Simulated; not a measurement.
Input for the program: R-MP2/cc-pVTZ on GaH5O (SMILES O.[GaH3]), atoms moved off the minimum. The run froze 15 orbitals, filled d shells among them.

Input:
```yaml
crystal:
  periodic: [false, false, false]
  atoms:
    - {symbol: Ga, position_ang: [-0.48043902, 0.18320523, -0.14682803]}
    - {symbol: H, position_ang: [-0.65345955, 0.76173363, 1.38341330]}
    - {symbol: H, position_ang: [0.15677948, 1.20940991, -1.09356573]}
    - {symbol: H, position_ang: [-1.24954335, -0.98856305, -0.59918486]}
    - {symbol: O, position_ang: [1.52211314, -0.87593297, 0.33651273]}
    - {symbol: H, position_ang: [2.08893407, -0.23904594, 0.65334040]}
    - {symbol: H, position_ang: [1.79320021, -1.20737161, -0.56954583]}
basis:
  gaussian:
    orbitals: cc-pVTZ
magnetization: {spin_polarized: false}
correlation: {method: mp2, electrons: outside_noble_gas}
scf: {lower_state_search: off}
output: {forces: true}
```

Program output:

```
WARN dft: RAYON_NUM_THREADS=1 ignored (pool sized by the plan → 1); use --threads N
Functional definition: HF
these checks for a lower state are left out or cut short: starts, cluster_reference, orbital_swaps, neighbouring_geometries, increment
integrals: 0.13 GiB planned
840 factors; integrals over basis functions are off by at most 9.4e-4 eV
mean field: 0.36 GiB planned
mean field evaluation 1: about -54449.9748 eV, gradient 3.0e1 eV
mean field evaluation 2: about -54450.0072 eV, gradient 3.0e1 eV
mean field evaluation 4: about -54451.7459 eV, gradient 2.3e0 eV
mean field evaluation 8: about -54451.7661 eV, gradient 9.7e-2 eV
mean field -54451.76615115 eV, -2001.0654973219 hartree, gradient 7.5e-6 eV, S^2 0.000000; 0 other end points of the search recorded, 0 dependent functions left out
15 core orbitals not correlated, not the lowest: weight in the atoms' cores, before any rotation towards them, 0.996 or more for the frozen orbitals, at most 0.002 for the correlated occupied ones
reference -54451.76615115 eV, -2001.0654973219 hartree; 7, 7 occupied and 121, 121 virtual orbitals, 840 factors
densities: 0.32 GiB planned
second order -9.76589748 eV of doubles, -0.00000000 eV of singles
the calculation of the forces begins
Total energy: -54461.53204862 eV, -2001.4243874346 hartree
Atom 0 at    -0.480439     0.183205    -0.146828 Å, force     0.777534     1.326978     2.080552 eV/Å
Atom 1 at    -0.653460     0.761734     1.383413 Å, force    -0.000415    -0.306721    -0.598252 eV/Å
Atom 2 at     0.156779     1.209410    -1.093566 Å, force     0.341622     0.456561    -0.682365 eV/Å
Atom 3 at    -1.249543    -0.988563    -0.599185 Å, force    -0.910595    -1.527689    -0.631676 eV/Å
Atom 4 at     1.522113    -0.875933     0.336513 Å, force    -2.551801    -3.062760    -2.722577 eV/Å
Atom 5 at     2.088934    -0.239046     0.653340 Å, force     2.332745     2.214787     0.698019 eV/Å
Atom 6 at     1.793200    -1.207372    -0.569546 Å, force     0.010909     0.898845     1.856298 eV/Å
Dipole moment:     0.666100    -0.207283    -0.187589 e Å
Checks for a lower state left out: starts, cluster_reference, orbital_swaps, neighbouring_geometries, increment
```

The calculation finished and met its thresholds.

Cost: around 6 core-seconds (rough).
